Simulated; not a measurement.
All-electron atom: the radium ion Ra21+ in [Kr] 4d10 4f14 5s2 5p5 (the NIST ground configuration). All-electron calculation, Dirac Kohn-Sham, exchange-only PBE, spin-unpolarised, spherical densities, finite nucleus; open shells fill j = l - 1/2 first; Fermi nuclear charge, rms radius 5.7211 fm. Program: a radial shooting solver on a logarithmic mesh with Libxc functionals.

Radial electron density D(r) = 4 pi r^2 rho(r):

```
   r/bohr * D(r) (the largest magnitude, 167, reaches the edge; | marks zero)
0.0006522 |  *
0.0008493 |    *
 0.001115 |      *
 0.001452 |         *
 0.001905 |             *
 0.002481 |                  *
 0.003256 |                        *
  0.00424 |                              *
 0.005566 |                                    *
 0.007247 |                                         *
 0.009513 |                                           *
  0.01239 |                                         *
  0.01626 |                                      *
  0.02117 |                                      *
  0.02779 |                                           *
  0.03618 |                                                   *
   0.0475 |                                                      *
  0.06185 |                                                *
  0.08118 |                                           *
   0.1057 |                                                 *
   0.1387 |                                                   *
   0.1807 |                                     *
   0.2371 |                               *
   0.3088 |                                    *
   0.4053 |                            *
   0.5278 |              *
   0.6927 |       *
    0.902 |  *
    1.184 |*
    1.542 *
    2.024 *
```

D(r) has 4 maxima, at r = 0.00959, 0.0449, 0.125, 0.314 bohr, and minima at 0.0192, 0.0793, 0.226 bohr, inside which lie 2.05, 10.91, 30.28 electrons.

The run behind this took 0.13 s of wall time on one thread (processor not recorded).
